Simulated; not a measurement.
Input (LC-wPBE/def2-TZVPD):

Input:
```yaml
crystal:
  periodic: [false, false, false]
  atoms:
    - {symbol: Si, position_ang: [-0.00999402, 0.00248223, 0.67729865]}
    - {symbol: Cl, position_ang: [1.09630832, 1.34039670, -0.26768776]}
    - {symbol: Cl, position_ang: [-1.08807796, -1.34244089, -0.29008759]}
basis:
  gaussian:
    orbitals: def2-TZVPD
hamiltonian:
  xc: {name: LC-wPBE}
total_charge: 1
magnetization: {spin_polarized: true, initial_magnetization: 1}
output: {forces: true}
```

End of the output:

```
WARN dft: RAYON_NUM_THREADS=1 ignored (pool sized by the plan → 1); use --threads N
Functional definition: LC-wPBE
integrals: 0.07 GiB planned
835 factors; their error is unknown
integrals: 0.11 GiB planned
275 factors; integrals over basis functions are off by at most 1.3e-4 eV
mean field: 0.65 GiB planned
mean field evaluation 1: about -32903.9743 eV, gradient 2.2e1 eV
mean field evaluation 2: about -32905.0863 eV, gradient 1.9e1 eV
mean field evaluation 4: about -32906.4909 eV, gradient 8.2e-1 eV
mean field evaluation 8: about -32906.5149 eV, gradient 4.5e-2 eV
mean field evaluation 16: about -32906.5049 eV, gradient 2.8e-4 eV
mean field -32906.50486301 eV, -1209.2917488856 hartree, gradient 1.3e-5 eV, S^2 0.756404; 0 other end points of the search recorded, 0 dependent functions left out
the calculation of the forces begins
reference -32906.50486302 eV, -1209.2917488858 hartree; 24, 23 occupied and 111, 112 virtual orbitals, 835 factors
Total energy: -32906.50486302 eV, -1209.2917488858 hartree
Atom 0 at    -0.009994     0.002482     0.677299 Å, force     0.010802    -0.002683    -0.732085 eV/Å
Atom 1 at     1.096308     1.340397    -0.267688 Å, force    -0.426905    -0.516345     0.361720 eV/Å
Atom 2 at    -1.088078    -1.342441    -0.290088 Å, force     0.416103     0.519028     0.370365 eV/Å
Dipole moment:    -0.005970     0.001483     0.404562 e Å
```
